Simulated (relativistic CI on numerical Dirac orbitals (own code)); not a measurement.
**Forbidden transitions in Ts LXXXIII**

Computed by Dirac-Coulomb-Breit CI, KLI orbitals optimised for each configuration, model QED (radiative potential, 1s self-energy scaled to tabulated hydrogen-like ionisation energies up to Z = 110 and extrapolated), unscaled Slater integrals (own radial code, finite nucleus).

CI space (outside the closed core [Ar] 3d10): 4s2 4p5, 4s2 4p4 4d, 4s 4p6, 4s2 4p4 4f, 4s 4p5 4d, 4s 4p5 4f, 4s2 4p3 4d 4f, 4s 4p4 4d2, 4p6 4d, 4s2 4p4 5s, 4p6 4f, 4s 4p4 4f2, 4s2 4p3 4f 5s, 4s2 4p4 5p, 4p5 4d 4f, 4s 4p4 4d 5s, 4s2 4p4 5d, 4p6 5s, 4s 4p5 5s, 4s2 4p4 5f, 4s2 4p4 5g, 4s 4p5 5p, 4s2 4p4 6s, 4p5 4f 5s, 4s 4p5 5d, 4s2 4p4 6p, 4s 4p4 5s2, 4s2 4p3 4d2, 4s2 4p2 4d3, 4s2 4p2 4d2 4f, 4s 4p3 4d3, 4s 4p3 4d2 4f, 4s2 4p2 4d2 5s, 4p5 4d2, 4p4 4d3, 4p4 4d2 4f, 4p4 4d2 5s, 4s2 4p3 5s2, 4s2 4p2 4d 5s2, 4s2 4p2 4f 5s2, 4s 4p3 4d 5s2, 4s 4p3 4f 5s2, 4p5 4d 5s, 4p4 4d 4f 5s, 4p4 4d 5s2. Double excitations out of closed p, d and f shells are left out; levels of such configurations are missing from the list, as are those of other unlisted configurations, and high levels can miss mixing partners. These lack a partner that the ground configuration has and come out too high: 4s2 4p4 5p, 4s2 4p4 5d, 4s 4p5 5s, 4s2 4p4 5f, 4s2 4p4 5g.

| λ vac (Å) | Lower | Upper | Type | A (s⁻¹) | log gf |
| --- | --- | --- | --- | --- | --- |
| 9.9821 | 4s2 4p4 4d 4F_9/2 [8] | 4s2 4p4 4d 2F_7/2 [179] | E2 | 1.40e+09 | -3.78 |
| 9.9821 | 4s2 4p4 4d 4F_9/2 [8] | 4s2 4p4 4d 2F_7/2 [179] | M1 | 4.66e+09 | -3.25 |
| 10.027 | 4s2 4p4 4d 2F_7/2 [7] | 4s2 4p4 4d 2D_5/2 [175] | E2 | 1.56e+09 | -3.85 |
| 10.040 | 4s2 4p4 4d 4F_9/2 [8] | 4s2 4p4 4d 2D_5/2 [175] | E2 | 2.56e+09 | -3.63 |
| 10.063 | 4s2 4p4 4d 2D_3/2 [2] | 4s2 4p4 4d 2G_7/2 [152] | E2 | 8.76e+08 | -3.97 |
| 10.069 | 4s2 4p4 4d 2F_7/2 [7] | 4s2 4p4 4d 2F_5/2 [173] | M1 | 8.60e+09 | -3.11 |
| 10.076 | 4s2 4p4 4d 2F_7/2 [7] | 4s2 4p4 4d 2G_9/2 [172] | E2 | 2.20e+09 | -3.48 |
| 10.089 | 4s2 4p4 4d 4F_9/2 [8] | 4s2 4p4 4d 2G_9/2 [172] | E2 | 3.15e+09 | -3.32 |
| 10.089 | 4s2 4p4 4d 4F_9/2 [8] | 4s2 4p4 4d 2G_9/2 [172] | M1 | 5.44e+09 | -3.08 |
| 10.101 | 4s2 4p4 4d 2F_7/2 [7] | 4s2 4p4 4d 2P_3/2 [169] | E2 | 4.65e+09 | -3.55 |
| 10.114 | 4s2 4p5 2P°_3/2 [1] | 4s2 4p5 2P°_1/2 [69] | E2 | 8.65e+09 | -3.58 |
| 10.114 | 4s2 4p5 2P°_3/2 [1] | 4s2 4p5 2P°_1/2 [69] | M1 | 1.34e+10 | -3.38 |
| 10.122 | 4s2 4p4 4d 4D_5/2 [3] | 4s2 4p4 4d 2G_7/2 [152] | M1 | 9.44e+08 | -3.94 |
| 10.122 | 4s2 4p4 4d 4D_5/2 [3] | 4s2 4p4 4d 2G_7/2 [152] | E2 | 1.94e+09 | -3.62 |
| 10.135 | 4s2 4p4 4d 2F_7/2 [5] | 4s2 4p4 4d 2G_7/2 [152] | E2 | 3.56e+09 | -3.36 |
| 10.135 | 4s2 4p4 4d 2F_7/2 [5] | 4s2 4p4 4d 2G_7/2 [152] | M1 | 5.68e+09 | -3.15 |
| 10.159 | 4s2 4p3 4d2 4G°_9/2 [18] | 4s2 4p3 4d2 4H°_11/2 [274] | E2 | 2.89e+09 | -3.27 |
| 10.163 | 4s2 4p4 4d 2P_1/2 [9] | 4s2 4p4 4d 2F_5/2 [173] | E2 | 1.86e+09 | -3.76 |
| 10.165 | 4s2 4p4 4d 2F_7/2 [7] | 4s2 4p4 4d 4D_7/2 [168] | E2 | 1.08e+09 | -3.87 |
| 10.165 | 4s2 4p4 4d 2F_7/2 [7] | 4s2 4p4 4d 4D_7/2 [168] | M1 | 4.13e+09 | -3.29 |
| 10.171 | 4s2 4p3 4d2 2H°_11/2 [24] | 4s2 4p3 4d2 2I°_13/2 [281] | M1 | 2.17e+09 | -3.33 |
| 10.171 | 4s2 4p3 4d2 2H°_11/2 [24] | 4s2 4p3 4d2 2I°_13/2 [281] | E2 | 3.37e+09 | -3.14 |
| 10.175 | 4s2 4p4 4d 4D_5/2 [3] | 4s2 4p4 4d 4F_3/2 [146] | M1 | 9.26e+09 | -3.24 |
| 10.178 | 4s2 4p4 4d 4F_9/2 [8] | 4s2 4p4 4d 4D_7/2 [168] | E2 | 3.06e+09 | -3.42 |
| 10.178 | 4s2 4p4 4d 4F_9/2 [8] | 4s2 4p4 4d 4D_7/2 [168] | M1 | 5.28e+09 | -3.18 |
| 10.190 | 4s2 4p4 4d 2D_5/2 [10] | 4s2 4p4 4d 2F_7/2 [179] | M1 | 1.46e+09 | -3.74 |
| 10.190 | 4s2 4p4 4d 2D_5/2 [10] | 4s2 4p4 4d 2F_7/2 [179] | E2 | 3.36e+09 | -3.38 |
| 10.196 | 4s2 4p4 4d 2P_1/2 [9] | 4s2 4p4 4d 2P_3/2 [169] | M1 | 5.88e+09 | -3.44 |
| 10.250 | 4s2 4p4 4d 2D_5/2 [10] | 4s2 4p4 4d 2D_5/2 [175] | E2 | 2.13e+09 | -3.70 |
| 10.250 | 4s2 4p4 4d 2D_5/2 [10] | 4s2 4p4 4d 2D_5/2 [175] | M1 | 3.81e+09 | -3.44 |
| 10.253 | 4s2 4p3 4d2 4G°_11/2 [46] | 4s2 4p3 4d2 4H°_13/2 [362] | M1 | 2.15e+09 | -3.32 |
| 10.253 | 4s2 4p3 4d2 4G°_11/2 [46] | 4s2 4p3 4d2 4H°_13/2 [362] | E2 | 3.13e+09 | -3.16 |
| 10.280 | 4s2 4p4 4d 2D_3/2 [6] | 4s2 4p4 4d 2G_7/2 [152] | E2 | 1.18e+09 | -3.83 |
| 10.283 | 4s2 4p4 4d 2P_3/2 [11] | 4s2 4p4 4d 2F_7/2 [179] | E2 | 1.37e+09 | -3.76 |
| 10.294 | 4s2 4p4 4d 2D_5/2 [10] | 4s2 4p4 4d 2F_5/2 [173] | M1 | 4.45e+09 | -3.37 |
| 10.302 | 4s2 4p3 4d2 2P°_3/2 [51] | 4s2 4p3 4d2 2D°_3/2 [381] | M1 | 7.31e+09 | -3.33 |
| 10.334 | 4s2 4p4 4d 2D_3/2 [6] | 4s2 4p4 4d 4F_3/2 [146] | M1 | 3.88e+09 | -3.60 |
| 10.344 | 4s2 4p4 4d 2P_3/2 [11] | 4s2 4p4 4d 2D_5/2 [175] | M1 | 3.97e+09 | -3.42 |
| 10.387 | 4s2 4p3 4d2 4G°_11/2 [46] | 4s2 4p3 4d2 6F°_11/2 [360] | M1 | 6.71e+09 | -2.89 |
| 10.394 | 4s2 4p4 4d 2D_5/2 [10] | 4s2 4p4 4d 4D_7/2 [168] | M1 | 1.17e+09 | -3.82 |
| 10.398 | 4s2 4p3 4d2 4F°_9/2 [49] | 4s2 4p3 4d2 4H°_13/2 [362] | E2 | 2.08e+09 | -3.33 |
| 10.423 | 4s2 4p4 4d 2P_3/2 [11] | 4s2 4p4 4d 2P_3/2 [169] | M1 | 2.86e+09 | -3.73 |
| 10.454 | 4s2 4p4 4d 2D_5/2 [12] | 4s2 4p4 4d 2G_9/2 [172] | E2 | 1.50e+09 | -3.61 |
| 10.535 | 4s2 4p3 4d2 4F°_9/2 [49] | 4s2 4p3 4d2 6F°_11/2 [360] | M1 | 5.02e+09 | -3.00 |
| 10.550 | 4s2 4p4 4d 2D_5/2 [12] | 4s2 4p4 4d 4D_7/2 [168] | M1 | 3.78e+09 | -3.30 |

Terms are leading LS components. Brackets give the number of a level in order of energy, since labels repeat. The list gives strong lines, with weight on those to low levels, among the lowest 400 of 9425 levels, so that lines to higher ones, which can be the strongest, are missing. Levels whose partners in the same complex of configurations lie outside the list can be far off, and so can their lines. Rates are taken at the computed energies, electric ones in the length gauge.

At this charge energies of transitions that change n are usually good to better than 1 %, and those within a shell (Δn = 0) to a few per cent.

LS names give the leading component of a level, which can be under half, so a name can repeat, a term be missing and a line seem to break the LS rules.

The run behind this needed 17 s (wall time) on one thread of Arm Neoverse V2. The host was shared with other jobs, which can slow a run.
